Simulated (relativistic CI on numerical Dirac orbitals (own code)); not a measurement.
**Electric-dipole lines of Ts⁶³⁺**

Computed by Dirac-Coulomb-Breit CI, KLI orbitals optimised for each configuration, model QED (radiative potential, 1s self-energy scaled to tabulated hydrogen-like ionisation energies up to Z = 110 and extrapolated), unscaled Slater integrals (own radial code, finite nucleus).

Configuration list (outside the closed core [Ar] 3d10 4p6): 4s²4d¹⁰4f⁸, 4s²4d⁹4f⁹, 4s²4d⁸4f¹⁰, 4s²4d¹⁰4f⁷5s, 4s²4d¹⁰4f⁶5s², 4s4d¹⁰4f⁹, 4s²4d¹⁰4f⁷6s, 4d¹⁰4f¹⁰, 4s²4d¹⁰4f⁷7s, 4s4d¹⁰4f⁷5s². Levels of other configurations are missing.

```tsv
λ vac (nm)	Lower	Upper	A (s⁻¹)	gf	Branching (%)
2.1320	4s²4d¹⁰4f⁸ ³P2 [3]	4s²4d⁹4f⁹ ³P°1 [400]	4.84e+12	9.89e-01	56.5
2.1397	4s²4d¹⁰4f⁸ ³F4 [2]	4s²4d⁹4f⁹ ³D°3 [363]	7.05e+12	3.38e+00	78.8
2.1412	4s²4d¹⁰4f⁸ ³H6 [1]	4s²4d⁹4f⁹ ³H°5 [352]	2.33e+12	1.76e+00	93.6
2.1446	4s²4d¹⁰4f⁸ ³H6 [1]	4s²4d⁹4f⁹ ³G°5 [349]	5.03e+12	3.81e+00	96.3
2.1461	4s²4d¹⁰4f⁸ ³H6 [1]	4s²4d⁹4f⁹ ⁵G°5 [345]	1.82e+12	1.38e+00	91.8
2.1496	4s²4d¹⁰4f⁸ ³H6 [1]	4s²4d⁹4f⁹ ³H°6 [342]	2.46e+11	2.21e-01	48.1
2.1614	4s²4d¹⁰4f⁸ ³H6 [1]	4s²4d⁹4f⁹ ⁵H°6 [337]	2.43e+11	2.21e-01	74.3
2.1708	4s²4d¹⁰4f⁸ ³P2 [3]	4s²4d⁹4f⁹ ³D°3 [363]	1.87e+12	9.27e-01	21.0
2.1721	4s²4d¹⁰4f⁸ ³H6 [1]	4s²4d⁹4f⁹ ³H°6 [330]	7.60e+12	6.99e+00	99.7
2.1732	4s²4d¹⁰4f⁸ ³P2 [3]	4s²4d⁹4f⁹ ³D°1 [361]	3.46e+12	7.36e-01	62.2
2.1796	4s²4d¹⁰4f⁸ ³P0 [4]	4s²4d⁹4f⁹ ³P°1 [400]	3.66e+12	7.83e-01	42.8
2.1824	4s²4d¹⁰4f⁸ ³F4 [2]	4s²4d⁹4f⁹ ³D°3 [329]	1.25e+12	6.25e-01	27.5
2.2002	4s²4d¹⁰4f⁸ ³F4 [2]	4s²4d⁹4f⁹ ³F°4 [324]	6.47e+12	4.23e+00	99.8
2.2148	4s²4d¹⁰4f⁸ ³P2 [3]	4s²4d⁹4f⁹ ³D°3 [329]	3.26e+12	1.68e+00	71.7
2.2196	4s²4d¹⁰4f⁸ ³P2 [3]	4s²4d⁹4f⁹ ³D°2 [328]	5.33e+12	1.97e+00	99.7
2.2227	4s²4d¹⁰4f⁸ ³P0 [4]	4s²4d⁹4f⁹ ³D°1 [361]	2.08e+12	4.62e-01	37.3
2.2303	4s²4d¹⁰4f⁸ ³F4 [2]	4s²4d⁹4f⁹ ³G°5 [320]	3.55e+12	2.91e+00	97.9
2.2655	4s²4d¹⁰4f⁸ ³H6 [1]	4s²4d⁹4f⁹ ³I°7 [315]	1.74e+12	2.00e+00	98.9
2.3127	4s²4d¹⁰4f⁸ ⁷F6 [6]	4s²4d⁹4f⁹ ⁵H°7 [365]	2.25e+11	2.70e-01	56.6
2.3159	4s²4d¹⁰4f⁸ ³F4 [2]	4s²4d⁹4f⁹ ³G°5 [311]	2.76e+11	2.44e-01	90.7
2.3232	4s²4d¹⁰4f⁸ ³M10 [9]	4s²4d⁹4f⁹ ³N°11 [374]	1.03e+12	1.91e+00	97.2
2.3247	4s²4d¹⁰4f⁸ ⁷F6 [6]	4s²4d⁹4f⁹ ⁵I°7 [353]	5.80e+11	7.05e-01	86.6
2.3248	4s²4d¹⁰4f⁸ ³H6 [1]	4s²4d⁹4f⁹ ⁵H°7 [308]	9.78e+11	1.19e+00	97.4
2.3267	4s²4d¹⁰4f⁸ ⁵G5 [5]	4s²4d⁹4f⁹ ⁵G°6 [351]	5.65e+11	5.96e-01	73.1
2.3312	4s²4d¹⁰4f⁸ ³L9 [14]	4s²4d⁹4f⁹ ³M°10 [389]	5.62e+11	9.61e-01	94.0
2.3360	4s²4d¹⁰4f⁸ ³K8 [12]	4s²4d⁹4f⁹ ³L°9 [379]	7.12e+11	1.11e+00	74.1
2.3431	4s²4d¹⁰4f⁸ ³I7 [10]	4s²4d⁹4f⁹ ⁵I°8 [364]	4.13e+11	5.77e-01	80.8
2.3523	4s²4d¹⁰4f⁸ ³L9 [14]	4s²4d⁹4f⁹ ³M°10 [371]	5.38e+11	9.38e-01	92.0
2.3528	4s²4d¹⁰4f⁸ ³I7 [10]	4s²4d⁹4f⁹ ³K°8 [355]	3.29e+11	4.64e-01	81.6
2.3667	4s²4d¹⁰4f⁸ ³M10 [9]	4s²4d⁹4f⁹ ³N°11 [340]	2.30e+11	4.44e-01	84.8
```

Terms are leading LS components. Brackets give the number of a level in order of energy, since labels repeat. The list gives strong lines, with weight on those to low levels, without lines whose two gauges differ by over a factor of 2.5, among the lowest 400 of 9810 levels, so that lines to higher ones, which can be the strongest, are missing. Levels whose partners in the same complex of configurations lie outside the list can be far off, and so can their lines. Rates are taken at the computed energies, electric ones in the length gauge.

At this charge energies of transitions that change n are usually good to better than 1 %, and those within a shell (Δn = 0) to a few per cent.

LS names give the leading component of a level, which can be under half, so a name can repeat, a term be missing and a line seem to break the LS rules.

Cost: the run behind this needed 20 s on one thread (processor not recorded).
